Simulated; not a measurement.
Cost and result up the ladder for BC₄ (5 atoms). The state is a doublet with charge 0. Geometry: r2SCAN-D4/def2-SVP.

```xyz
5

B     0.202    1.854    1.885
C    -0.198   -1.820   -1.850
C     0.097    0.889    0.904
C    -0.100   -0.917   -0.932
C    -0.001   -0.006   -0.006
```

The program on 4 threads of Intel Xeon Platinum 8259CL on a shared host. Times are rough, and most runs start from the orbitals of an earlier one. No level here is sound enough to serve as a yardstick. Binding counts from free atoms at the same level (B doublet, C triplet; other spins of the atoms weren't run), without zero-point energy or a counterpoise term.

Correlated methods freeze 5 core orbitals. The structure comes from a short search, and lower isomers may exist.

Run but left out: HF/STO-3G, LC-ωPBE/def2-TZVP, B2PLYP/def2-TZVP, MP2/def2-TZVP, CCSD(T)/def2-TZVPP (⟨S²⟩ 1.01 to 1.73, where a pure state has 0.75).

Correlated methods converge slowly with the basis.

```csv
level,functions,wall time,binding energy per atom (eV),remarks
PBE-D4/def2-SVP,70,0.8 s,5.53,–
PBE0-D4/def2-SVP,70,0.95 s,5.24,spin-contaminated (⟨S²⟩ 0.86)
PBE-D4/def2-TZVP,155,1.6 s,5.44,–
PBE0-D4/def2-TZVP (with forces),155,2 s,5.15,spin-contaminated (⟨S²⟩ 0.86)
PBE-D4/def2-TZVPD,185,2 s,5.44,–
RPA@PBE/def2-TZVP,155,2.1 s,4.43,–
r2SCAN-D4/def2-TZVP,155,2.1 s,5.16,spin-contaminated (⟨S²⟩ 0.87)
PBE0-D4/def2-TZVPD,185,2.5 s,5.15,spin-contaminated (⟨S²⟩ 0.86)
r2SCAN-D4/def2-TZVPD,185,2.6 s,5.16,spin-contaminated (⟨S²⟩ 0.87)
BHLYP-D4/def2-TZVP,155,4 s,4.69,spin-contaminated (⟨S²⟩ 0.89)
ωB97M-V/def2-TZVP,155,9.5 s,4.94,spin-contaminated (⟨S²⟩ 0.89)
ωB97X-V/def2-TZVP,155,10 s,4.87,spin-contaminated (⟨S²⟩ 0.89)
```
